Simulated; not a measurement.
## Nudged elastic band run: BBrH₄O

Input:

```yaml
crystal:
  periodic: [false, false, false]
  atoms:
    - { symbol: B, position_ang: [0.01572, -0.219307, -0.015615] }
    - { symbol: H, position_ang: [-0.075992, -0.335164, 1.216186] }
    - { symbol: H, position_ang: [1.077332, 0.052871, -0.542505] }
    - { symbol: O, position_ang: [-1.034169, -0.477151, -0.800605] }
    - { symbol: H, position_ang: [-1.857563, -0.697225, -0.325026] }
    - { symbol: Br, position_ang: [-0.296823, 2.667268, 1.223213] }
    - { symbol: H, position_ang: [-0.156905, 1.223307, 1.427052] }
basis:
  gaussian: { orbitals: def2-SVP }
hamiltonian:
  xc: lda
neb:
  order_check: false
  images: 7
  f_tol: 0.05
  max_iterations: 60
  final_atoms:
    - { symbol: B, position_ang: [-0.29514095, 0.61577794, -0.41718054] }
    - { symbol: H, position_ang: [0.18108493, -0.36492196, 2.466281] }
    - { symbol: H, position_ang: [0.78521582, 0.07410899, -0.57036951] }
    - { symbol: O, position_ang: [-1.46716971, 0.01722854, -0.65349779] }
    - { symbol: H, position_ang: [-1.36322388, -0.90854205, -0.94730476] }
    - { symbol: Br, position_ang: [-0.33145344, 2.4316227, 0.16226198] }
    - { symbol: H, position_ang: [0.16228722, 0.34932484, 2.14250962] }
  initial_path:
    images:
      - { positions_ang: [[0.01572, -0.219307, -0.015615], [-0.075992, -0.335164, 1.216186], [1.077332, 0.052871, -0.542505], [-1.034169, -0.477151, -0.800605], [-1.857563, -0.697225, -0.325026], [-0.296823, 2.667268, 1.223213], [-0.156905, 1.223307, 1.427052]] }
      - { positions_ang: [[0.01277789, -0.16334854, -0.01179118], [-0.05631021, -0.25096345, 1.29705877], [1.06671141, 0.04409973, -0.5554992], [-1.07975335, -0.35999819, -0.77703118], [-1.82226152, -0.73831292, -0.36872054], [-0.30143061, 2.55066024, 1.1027721], [-0.14813362, 1.13246214, 1.49591124]] }
      - { positions_ang: [[0.00983578, -0.10739009, -0.00796737], [-0.03662842, -0.16676291, 1.37793154], [1.05609082, 0.03532845, -0.56849341], [-1.1253377, -0.24284537, -0.75345735], [-1.78696004, -0.77940083, -0.41241509], [-0.30603821, 2.43405247, 0.98233119], [-0.13936223, 1.04161727, 1.56477048]] }
      - { positions_ang: [[0.00689367, -0.05143163, -0.00414355], [-0.01694663, -0.08256236, 1.45880431], [1.04547024, 0.02655718, -0.58148761], [-1.17092205, -0.12569256, -0.72988353], [-1.75165856, -0.82048875, -0.45610963], [-0.31064582, 2.31744471, 0.86189029], [-0.13059085, 0.95077241, 1.63362972]] }
      - { positions_ang: [[0.00395156, 0.00452683, -0.00031973], [0.00273516, 0.00163819, 1.53967708], [1.03484965, 0.01778591, -0.59448182], [-1.2165064, -0.00853974, -0.70630971], [-1.71635708, -0.86157667, -0.49980417], [-0.31525343, 2.20083695, 0.74144938], [-0.12181947, 0.85992754, 1.70248896]] }
      - { positions_ang: [[-0.07082157, 0.15733961, -0.10453493], [0.0473226, -0.09000185, 1.77132806], [0.97244119, 0.03186668, -0.58845374], [-1.27917223, -0.00209767, -0.69310673], [-1.62807378, -0.87331801, -0.61167932], [-0.31930343, 2.25853339, 0.59665253], [-0.05079279, 0.73227687, 1.81249413]] }
      - { positions_ang: [[-0.1455947, 0.31015238, -0.20875014], [0.09191005, -0.18164189, 2.00297904], [0.91003274, 0.04594745, -0.58242566], [-1.34183805, 0.0043444, -0.67990375], [-1.53979048, -0.88505936, -0.72355446], [-0.32335344, 2.31622982, 0.45185568], [0.02023388, 0.60462619, 1.92249929]] }
      - { positions_ang: [[-0.22036782, 0.46296516, -0.31296534], [0.13649749, -0.27328192, 2.23463002], [0.84762428, 0.06002822, -0.57639759], [-1.40450388, 0.01078647, -0.66670077], [-1.45150718, -0.8968007, -0.83542961], [-0.32740344, 2.37392626, 0.30705883], [0.09126055, 0.47697552, 2.03250445]] }
      - { positions_ang: [[-0.29514095, 0.61577794, -0.41718054], [0.18108493, -0.36492196, 2.466281], [0.78521582, 0.07410899, -0.57036951], [-1.46716971, 0.01722854, -0.65349779], [-1.36322388, -0.90854205, -0.94730476], [-0.33145344, 2.4316227, 0.16226198], [0.16228722, 0.34932484, 2.14250962]] }
```

Command:

```bash
$ dft run input.yaml --threads 1 --pin off --max-ram 2048MiB --backend cpu --events-out ev --progress --plain --runs-dir out
```

Output, in part (warnings, iteration lines, the closing report on the highest movable image, with atoms numbered from 0):

```
NEB end point (image 0): max|allowed force component| = 1.534e-2 eV/Å (the criterion of neb.relax_end_points is 1.000e-2)
NEB end point (image 8): max|allowed force component| = 2.885e-2 eV/Å (the criterion of neb.relax_end_points is 1.000e-2)
NEB iter   1: max|band force component| = 3.916e0 eV/Å  barrier→ = 1.7053 eV  barrier← = 2.3492 eV  Δτ_max = 0.2000 Å  (225 SCF iters)
NEB iter   2: max|band force component| = 1.638e0 eV/Å  barrier→ = 0.6544 eV  barrier← = 1.2984 eV  Δτ_max = 0.2000 Å  (221 SCF iters)
NEB iter   3: max|band force component| = 2.190e0 eV/Å  barrier→ = 0.4907 eV  barrier← = 1.1346 eV  Δτ_max = 0.0998 Å  (212 SCF iters)
NEB iter   4: max|band force component| = 8.981e-1 eV/Å  barrier→ = 0.4596 eV  barrier← = 1.1036 eV  Δτ_max = 0.0575 Å  (191 SCF iters)
NEB iter   5: max|band force component| = 6.475e-1 eV/Å  barrier→ = 0.4056 eV  barrier← = 1.0495 eV  Δτ_max = 0.1001 Å  (193 SCF iters)
NEB iter   6: max|band force component| = 4.916e-1 eV/Å  barrier→ = 0.3700 eV  barrier← = 1.0139 eV  CI = image 3  Δτ_max = 0.1959 Å  (191 SCF iters)
NEB iter   7: max|band force component| = 4.026e-1 eV/Å  barrier→ = 0.3756 eV  barrier← = 1.0195 eV  CI = image 3  Δτ_max = 0.0973 Å  (208 SCF iters)
NEB iter   8: max|band force component| = 2.687e-1 eV/Å  barrier→ = 0.3390 eV  barrier← = 0.9830 eV  CI = image 3  Δτ_max = 0.1387 Å  (191 SCF iters)
NEB iter   9: max|band force component| = 3.232e-1 eV/Å  barrier→ = 0.2887 eV  barrier← = 0.9326 eV  CI = image 3  Δτ_max = 0.1978 Å  (191 SCF iters)
NEB iter  10: max|band force component| = 3.735e-1 eV/Å  barrier→ = 0.2028 eV  barrier← = 0.8467 eV  CI = image 2  Δτ_max = 0.1033 Å  (209 SCF iters)
NEB iter  11: max|band force component| = 1.037e0 eV/Å  barrier→ = 0.2441 eV  barrier← = 0.8880 eV  CI = image 2  Δτ_max = 0.0501 Å  (201 SCF iters)
NEB iter  12: max|band force component| = 7.263e-1 eV/Å  barrier→ = 0.2300 eV  barrier← = 0.8739 eV  CI = image 2  Δτ_max = 0.0499 Å  (197 SCF iters)
NEB iter  13: max|band force component| = 5.169e-1 eV/Å  barrier→ = 0.2254 eV  barrier← = 0.8693 eV  CI = image 2  Δτ_max = 0.0499 Å  (196 SCF iters)
NEB iter  14: max|band force component| = 4.646e-1 eV/Å  barrier→ = 0.2237 eV  barrier← = 0.8677 eV  CI = image 2  Δτ_max = 0.1002 Å  (197 SCF iters)
NEB iter  15: max|band force component| = 5.943e-1 eV/Å  barrier→ = 0.2232 eV  barrier← = 0.8671 eV  CI = image 2  Δτ_max = 0.1989 Å  (192 SCF iters)
NEB iter  16: max|band force component| = 9.656e-1 eV/Å  barrier→ = 0.2231 eV  barrier← = 0.8670 eV  CI = image 2  Δτ_max = 0.1985 Å  (193 SCF iters)
NEB iter  17: max|band force component| = 7.113e-1 eV/Å  barrier→ = 0.2231 eV  barrier← = 0.8670 eV  CI = image 2  Δτ_max = 0.2000 Å  (178 SCF iters)
NEB iter  18: max|band force component| = 5.046e-1 eV/Å  barrier→ = 0.2231 eV  barrier← = 0.8670 eV  CI = image 2  Δτ_max = 0.2000 Å  (176 SCF iters)
NEB iter  19: max|band force component| = 3.155e-1 eV/Å  barrier→ = 0.2231 eV  barrier← = 0.8670 eV  CI = image 2  Δτ_max = 0.2000 Å  (168 SCF iters)
NEB iter  20: max|band force component| = 3.184e-1 eV/Å  barrier→ = 0.2231 eV  barrier← = 0.8670 eV  CI = image 2  Δτ_max = 0.2000 Å  (161 SCF iters)
NEB iter  21: max|band force component| = 3.252e-1 eV/Å  barrier→ = 0.2231 eV  barrier← = 0.8670 eV  CI = image 2  Δτ_max = 0.1997 Å  (173 SCF iters)
NEB iter  22: max|band force component| = 5.868e-1 eV/Å  barrier→ = 0.2231 eV  barrier← = 0.8670 eV  CI = image 2  Δτ_max = 0.1003 Å  (171 SCF iters)
NEB iter  23: max|band force component| = 4.055e-1 eV/Å  barrier→ = 0.2231 eV  barrier← = 0.8670 eV  CI = image 2  Δτ_max = 0.1007 Å  (160 SCF iters)
NEB iter  24: max|band force component| = 1.999e-1 eV/Å  barrier→ = 0.2231 eV  barrier← = 0.8670 eV  CI = image 2  Δτ_max = 0.2000 Å  (158 SCF iters)
NEB iter  25: max|band force component| = 1.496e-1 eV/Å  barrier→ = 0.2231 eV  barrier← = 0.8670 eV  CI = image 2  Δτ_max = 0.2000 Å  (162 SCF iters)
NEB iter  26: max|band force component| = 3.469e-1 eV/Å  barrier→ = 0.2231 eV  barrier← = 0.8670 eV  CI = image 2  Δτ_max = 0.1015 Å  (162 SCF iters)
NEB iter  27: max|band force component| = 5.985e-1 eV/Å  barrier→ = 0.2231 eV  barrier← = 0.8670 eV  CI = image 2  Δτ_max = 0.0505 Å  (158 SCF iters)
NEB iter  28: max|band force component| = 4.980e-1 eV/Å  barrier→ = 0.2231 eV  barrier← = 0.8670 eV  CI = image 2  Δτ_max = 0.0251 Å  (155 SCF iters)
NEB iter  29: max|band force component| = 1.472e-1 eV/Å  barrier→ = 0.2231 eV  barrier← = 0.8670 eV  CI = image 2  Δτ_max = 0.0507 Å  (154 SCF iters)
NEB iter  30: max|band force component| = 5.580e-2 eV/Å  barrier→ = 0.2231 eV  barrier← = 0.8670 eV  CI = image 2  Δτ_max = 0.1000 Å  (155 SCF iters)
NEB iter  31: max|band force component| = 5.996e-2 eV/Å  barrier→ = 0.2231 eV  barrier← = 0.8670 eV  CI = image 2  Δτ_max = 0.0500 Å  (158 SCF iters)
NEB iter  32: max|band force component| = 4.070e-2 eV/Å  barrier→ = 0.2231 eV  barrier← = 0.8670 eV  CI = image 2  Δτ_max = 0.0000 Å  (332 SCF iters)
Total energy: -72704.33525416 eV, -2671.8350398218 hartree
Atom 0 at    -0.002411     0.105257     0.048990 Å, force    -0.000000    -0.000003    -0.000010 eV/Å
Atom 1 at     0.059062    -0.307855     1.303028 Å, force     0.000000    -0.000002     0.000007 eV/Å
Atom 2 at     1.120454     0.181940    -0.398317 Å, force    -0.000002     0.000001    -0.000001 eV/Å
Atom 3 at    -1.025684    -0.367360    -0.691629 Å, force     0.000006     0.000001    -0.000001 eV/Å
Atom 4 at    -1.892598    -0.439559    -0.254447 Å, force    -0.000004    -0.000000     0.000001 eV/Å
Atom 5 at    -0.406496     2.304533     0.787106 Å, force    -0.000000     0.000001     0.000001 eV/Å
Atom 6 at    -0.180728     0.737642     1.387969 Å, force     0.000000     0.000003     0.000003 eV/Å
Dipole moment:    -0.268677    -0.319338     0.284176 e Å
```

It converged. The profile has 2 maxima (images 2, 7) with wells between them (image 5): this band takes more than one step, which may be the mechanism or a detour left from its start path. A structure lower than the last end lies on the path between it and the top, so the climb from that side starts below the end, which may itself be a saddle point or a shallow side well. The order of the stationary point at the top wasn't checked. The orbitals stay closed-shell, which can raise the energy where a bond breaks towards radicals; this wasn't checked here.

Final band (atoms are numbered from 1 in the order of the input):

```csv
image,path coordinate (Å),energy (kcal/mol),B1–H2 (Å),Br6–H7 (Å),B1–Br6 (Å)
0,0.00,0.0,1.24,1.46,3.16
1,0.48,1.2,1.25,1.50,2.78
2,0.96,5.1,1.32,1.69,2.35
3,2.73,-16.0,2.89,3.00,1.92
4,4.49,-16.1,3.08,3.70,1.91
5,6.26,-16.3,3.65,5.02,1.92
6,8.03,-15.8,3.73,5.17,1.90
7,9.78,-14.4,3.55,4.26,1.90
8,11.54,-14.8,3.08,2.92,1.91
```

Time of the run: 3.4 min on 1 thread of Arm Neoverse V2, with other jobs on the host, peak memory 0.14 GiB.
